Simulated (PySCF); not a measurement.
Intended: CH₆AlNO (SMILES C[O][AlH][NH2]), singlet, geometry from GFN2-xTB (such geometries of metal compounds can be far from the true shape), B3LYP/6-31G, IEF-PCM(water) (PySCF).

Input for PySCF:
```python
from pyscf import gto, scf, dft, solvent

mol = gto.M(
    atom='''
Al    0.067651    0.000744    0.838158
H     0.176361   -1.053347    1.917491
O    -0.042740   -0.619083   -0.685586
C    -0.135613   -1.147055   -1.975269
H    -0.064157   -0.348056   -2.717488
H     0.674053   -1.860934   -2.146872
H    -1.092065   -1.660920   -2.101609
N     0.064633    1.733555    1.244128
H     0.135476    2.103227    2.181809
H    -0.005960    2.510474    0.598025
''',
    basis='6-31g',
    charge=0,
    spin=0,
    verbose=3,
)

mf = dft.RKS(mol)
mf.xc = 'b3lyp'
mf = mf.PCM()
mf.with_solvent.method = 'IEF-PCM'
mf.with_solvent.eps = 'water'
mf.kernel()
```

What the program printed (banner, timings and long lists left out):

```
WARN: PCM is an experimental feature. It is still in testing.
Features and APIs may be changed in the future.

Traceback (most recent call last):
  File "input.py", line 27, in <module>
  File "<string>", line 2, in kernel
  File "site-packages/pyscf/scf/hf.py", line 2099, in scf
  File "site-packages/pyscf/scf/hf.py", line 132, in kernel
  File "site-packages/pyscf/solvent/_attach_solvent.py", line 88, in get_veff
  File "site-packages/pyscf/solvent/ddcosmo.py", line 764, in kernel
  File "site-packages/pyscf/solvent/pcm.py", line 470, in _get_vind
  File "site-packages/pyscf/solvent/pcm.py", line 433, in build
TypeError: unsupported operand type(s) for -: 'str' and 'float'
```

Question: Find the mistake and give the fix.

Answer: Eps was given the solvent's name. The run stops with an error: `TypeError: unsupported operand type(s) for -: 'str' and 'float'`. Mend: 78.3553.
```diff
 mf.with_solvent.method = 'IEF-PCM'
-mf.with_solvent.eps = 'water'
+mf.with_solvent.eps = 78.3553
 mf.kernel()
```
The mended run converges to -414.13088 Eh.
